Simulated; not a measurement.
Removal energies from the californium ion Cf4+, [Rn] 5f(5/2: 6, 7/2: 2), by Delta-SCF beside the eigenvalue of the level emptied. All-electron calculation, Dirac Kohn-Sham, BLYP, spin-unpolarised, spherical densities, finite nucleus; Fermi nuclear charge, rms radius of each element as measured or else 0.836 A^(1/3) + 0.57 fm. Program: a radial shooting solver on a logarithmic mesh with Libxc functionals. Sub-shells are occupied by j as written (lower j first in brackets).

removed from,final configuration,Delta-SCF (eV),-eigenvalue (eV)
5f7/2,"[Rn] 5f(5/2: 6, 7/2: 1)",55.711,47.231
5f5/2,"[Rn] 5f(5/2: 5, 7/2: 2)",57.667,49.072
6p3/2,"[Hg] 5f(5/2: 6, 7/2: 2) 6p(1/2: 2, 3/2: 3)",68.180,61.558
6p1/2,"[Hg] 5f(5/2: 6, 7/2: 2) 6p(1/2: 1, 3/2: 4)",83.673,76.339

Time and hardware: 5 timed runs behind this needed 0.17 to 0.18 s of wall time each (median 0.17 s), on one thread (processor not recorded).
